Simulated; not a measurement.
The thorium anion Th- inside a hard spherical wall (all orbitals vanish at R), configuration held at [Rn] 6d3 7s2 and not refilled when levels cross. Calculated with a radial shooting solver on a logarithmic mesh with Libxc functionals: scalar-relativistic Kohn-Sham, LDA (Slater exchange, Perdew-Wang correlation), spin-polarised, spherical densities, point nucleus; open shells are filled with parallel spins first (spin-orbit coupling, left out, can overturn this in heavy ions). Eigenvalues in eV for spin up, with the zero of energy where the potential of the charges vanishes at infinity; a dash marks a level that is unbound or too diffuse for the functional's potential to be trusted. A positive occupied level is held by the wall or, in an anion where self-interaction has pushed it up, behind a barrier. The pressure on the wall is -dE/dV.

R (bohr)  E (hartree)  kinetic (hartree)    e(6s)    e(6p)   e(7s)   e(6d)  e(7p, empty)  e(7d, empty)  pressure (GPa)
20        -26434.3043          30840.758  -40.747  -18.265  -0.386   1.324         1.821         2.552        0.000293
15        -26434.3035          30840.762  -40.629  -18.149  -0.302   1.425         2.081         3.590         0.00445
12        -26434.3001          30840.781  -40.368  -17.893  -0.116   1.644         2.472         4.904          0.0396
7         -26434.1824          30841.318  -37.335  -14.995   2.405   4.204         6.604        14.117            4.57
5         -26433.6212          30843.480  -31.674   -9.813   9.660   9.797        17.635        32.547            62.0
4         -26432.3154          30848.503  -24.773   -3.389  22.850  18.167        36.193        58.850             345
3.5       -26430.5639          30855.153  -18.466    3.004  38.067  27.041        56.115        84.855             959
3         -26426.6434          30869.358   -7.965   14.764  67.702  43.720        92.771        130.20            3040
2.5       -26416.9094          30902.411   12.267   39.495  129.72  78.573        165.84        216.17           11500
2         -26388.8908          30991.989   62.388   102.75  274.99  162.43        330.24        400.04           55800

Time and hardware: 10 timed runs behind this needed 0.31 to 0.42 s of wall time each (median 0.32 s), on one thread (processor not recorded).
